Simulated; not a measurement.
Consider the formal exchange of groups at the Si–O bond: `CO[Si](C)(N)Cl` + `NC(F)(F)S` → `C[Si](N)(S)Cl` + `COC(N)(F)F`.

Program: an electronic-structure code. Geometries: PBE0-D4/def2-TZVP. ΔE: electronic, gas phase. CCSD(T)/CBS is the MP2 limit (def2-TZVPP, def2-QZVPP) plus CCSD(T) − MP2 in def2-TZVPP, frozen cores. Functionals use def2-TZVPP. B3LYP here is the variant with VWN-RPA as its local correlation; programs differ in this. One conformer a species, not always the lowest.

| level | ΔE (kJ/mol) | difference from CCSD(T)/CBS |
| --- | --- | --- |
| PBE-D4 | -2.0 | -3.2 |
| r2SCAN-D4 | -1.4 | -2.6 |
| PBE0-D4 | -6.1 | -7.3 |
| B3LYP-D4 | 5.6 | 4.4 |
| ωB97M-V | -0.3 | -1.5 |
| HF/def2-TZVPP | -4.5 | -5.7 |
| MP2/def2-TZVPP | -0.7 | -1.9 |
| SCS-MP2/def2-QZVPP | 4.0 | 2.8 |
| MP2/CBS(def2) | 2.5 | 1.3 |
| CCSD/CBS(def2) | 1.4 | 0.2 |
| CCSD(T)/CBS | 1.2 | 0 |

Largest T1 diagnostic among the species: 0.012.

From PBE to PBE0 (25 % exact exchange), in def2-TZVPP and without D4, ΔE moves by −4.0 kJ/mol.

CCSD(T)/CBS has its own doubt, a few kJ/mol and more with outer-core shells, so smaller differences from it don't rank the levels.

Wall-clock times of runs on species here: CCSD(T)/def2-TZVPP single point (4 runs), 4.8 s to 3.3 min each. They ran on 2 to 4 threads of various AMD EPYC, Arm Neoverse and Intel Xeon processors, plus one NVIDIA H100 GPU for one of the runs. Shared hosts and GPUs; development build.
